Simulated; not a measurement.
Reactions of CH$_{5}$AlBN (`B[N]1[CH2][AlH]1`).

Calculated with an electronic-structure code (gas phase, PBE0-D4/def2-TZVP geometries, no zero-point term in ΔE). CCSD(T)/CBS is the MP2 limit (def2-TZVPP, def2-QZVPP) plus CCSD(T) − MP2 in def2-TZVPP, frozen cores. This one scheme is used for every species. Functionals use def2-TZVPP. B3LYP here is the variant with VWN-RPA as its local correlation; programs differ in this. def2 core potentials past Kr. For Ge, Sn outer-core shells are correlated without core-valence functions, which leaves a few kJ/mol of doubt a bond. Scalar relativity is left out up to krypton. Each species was taken in one conformer, which may not be the lowest.

| reaction | CCSD(T)/CBS(def2) (kcal/mol) |
| --- | --- |
| `B[N]1[CH2][AlH]1` + `O=[CH][GeH3]` → `[BH2][GeH2][CH]=O` + `[CH2]1[NH][AlH]1` | 34.9 |
| `B[N]1[CH2][AlH]1` + `CC1=CS1` → `BC1=C(C)S1` + `[CH2]1[NH][AlH]1` | 16.0 |
| `B[N]1[CH2][AlH]1` + `C#[C][SnH3]` → `[BH2][SnH2][C]#C` + `[CH2]1[NH][AlH]1` | 35.0 |
| `B[N]1[CH2][AlH]1` + CH₃OH → `BOC` + `[CH2]1[NH][AlH]1` | ? |
| `B[N]1[CH2][AlH]1` + `CCN[SiH2]Cl` → `BN(CC)[SiH2]Cl` + `[CH2]1[NH][AlH]1` | ? |
| `B[N]1[CH2][AlH]1` + `[CH3][Al]([CH3])[NH2]` → `B[NH][Al]([CH3])[CH3]` + `[CH2]1[NH][AlH]1` | 1.7 |

(1) Fill in the missing values. (An estimate is asked.)

Largest T1 diagnostic: 0.018, for `BC1=C(C)S1`.

## Answers

(1) Computed: `B[N]1[CH2][AlH]1` + CH₃OH → `BOC` + `[CH2]1[NH][AlH]1`: -2.8 kcal/mol; `B[N]1[CH2][AlH]1` + `CCN[SiH2]Cl` → `BN(CC)[SiH2]Cl` + `[CH2]1[NH][AlH]1`: +0.3 kcal/mol.

Wall times of runs on species here (6 to 15 atoms): PBE0-D4/def2-TZVPP single point (14 runs), 1 to 5.5 s each on 2 to 4 threads, plus one NVIDIA H100 GPU for one of the runs; PBE0-D4/def2-TZVP vibrational analysis (12 runs), 28 s to 3.8 min each on 2 to 4 threads. They ran on various AMD EPYC, Arm Neoverse and Intel Xeon processors (where recorded). Some hosts and some GPUs were shared, and the program was a development build.
